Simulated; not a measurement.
Species: Zr+. Configuration: [Kr] 4d2 5s0.75 5p0.25 (fractional occupations, a model configuration).

Method: Dirac Kohn-Sham, PBE, spin-unpolarised, spherical densities, finite nucleus; open shells are shared between the two j in proportion to 2j + 1; Fermi nuclear charge, rms radius 4.2694 fm; computed with a radial shooting solver on a logarithmic mesh with Libxc functionals.

Energy parts (eV):
part                       energy
total                  -97923.383
kinetic                101193.986
electron-nucleus      -236050.732
Hartree                 40033.108
exchange-correlation    -3099.745

Orbitals (lengths in bohr, moments of r in powers of bohr):
| orbital | occ. | eigenvalue (eV) | <r> | <r^2> |
|---|---|---|---|---|
| 1s1/2 | 2 | -17823.82 | 0.03707 | 0.001853 |
| 2s1/2 | 2 | -2475.224 | 0.1623 | 0.03111 |
| 2p1/2 | 2 | -2266.401 | 0.1387 | 0.02360 |
| 2p3/2 | 4 | -2180.542 | 0.1430 | 0.02498 |
| 3s1/2 | 2 | -411.5166 | 0.4583 | 0.2409 |
| 3p1/2 | 2 | -333.7737 | 0.4549 | 0.2414 |
| 3p3/2 | 4 | -320.1054 | 0.4654 | 0.2525 |
| 3d3/2 | 4 | -183.0650 | 0.4505 | 0.2456 |
| 3d5/2 | 6 | -180.5682 | 0.4540 | 0.2493 |
| 4s1/2 | 2 | -61.4484 | 1.213 | 1.669 |
| 4p1/2 | 2 | -40.6293 | 1.347 | 2.081 |
| 4p3/2 | 4 | -38.8554 | 1.377 | 2.177 |
| 4d3/2 | 0.8 | -10.3135 | 2.115 | 5.433 |
| 4d5/2 | 1.2 | -10.1711 | 2.135 | 5.537 |
| 5s1/2 | 0.75 | -10.1103 | 3.421 | 13.22 |
| 5p1/2 | 0.0833333 | -6.5212 | 4.230 | 20.27 |
| 5p3/2 | 0.166667 | -6.3615 | 4.311 | 21.04 |

The highest occupied level is 5p3/2 at -6.362 eV. The electron density at the nucleus is 7.474e+04 e/bohr^3. Summed over all electrons, <r^2> = 46.97 bohr^2, which gives a Langevin (diamagnetic) susceptibility term of -37.2 x 10^-6 cm^3/mol.

The calculation behind this needed 0.2 s of wall time on one thread of Arm Neoverse N1. The host was shared with other jobs, which can slow a run.
